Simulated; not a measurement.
Task: Np49+, configuration [Kr] 4d8. Method: scalar-relativistic Kohn-Sham, LDA (Slater exchange, VWN5 correlation), spin-polarised, spherical densities, finite nucleus; open shells are filled with parallel spins first (spin-orbit coupling, left out, can overturn this in heavy ions); Fermi nuclear charge, rms radius 5.7436 fm; computed with a radial shooting solver on a logarithmic mesh with Libxc functionals. Some entries of the table are withheld. Estimate them.

| orbital | occ. | eigenvalue (eV) | <r^2> (bohr^2) | r(max) (bohr) |
|---|---|---|---|---|
| 1s up | 1 | -121324.6 | 0.0002543 | 0.007980 |
| 1s down | 1 | -121324.5 | 0.0002543 | 0.007980 |
| 2s up | 1 | -24724.42 | 0.003792 | 0.04755 |
| 2s down | 1 | -24721.60 | 0.003792 | 0.04755 |
| 2p up | 3 | -20897.20 | 0.003405 | 0.04072 |
| 2p down | 3 | -20894.70 | 0.003405 | 0.04072 |
| 3s up | 1 | -8003.791 | 0.02392 | 0.1342 |
| 3s down | 1 | -8001.891 | 0.02391 | 0.1342 |
| 3p up | 3 | -6937.874 | 0.02556 | 0.1370 |
| 3p down | 3 | -6935.840 | 0.02555 | 0.1370 |
| 3d up | 5 | -6041.390 | 0.02115 | 0.1118 |
| 3d down | 5 | -6038.787 | 0.02115 | 0.1118 |
| 4s up | 1 | -3552.820 | (1) | 0.2882 |
| 4s down | 1 | -3546.884 | (2) | 0.2882 |
| 4p up | 3 | (3) | (4) | 0.3040 |
| 4p down | 3 | (5) | (6) | 0.3040 |
| 4d up | 5 | -2816.646 | 0.1098 | 0.2997 |
| 4d down | 3 | -2810.795 | 0.1099 | 0.2997 |

Result: 
(1) 4s up <r^2> (bohr^2): 0.09769
(2) 4s down <r^2> (bohr^2): 0.09772
(3) 4p up eigenvalue (eV): -3169.984
(4) 4p up <r^2> (bohr^2): 0.1090
(5) 4p down eigenvalue (eV): -3164.179
(6) 4p down <r^2> (bohr^2): 0.1091

Cost: the run behind this took 0.19 s on one thread (processor not recorded).
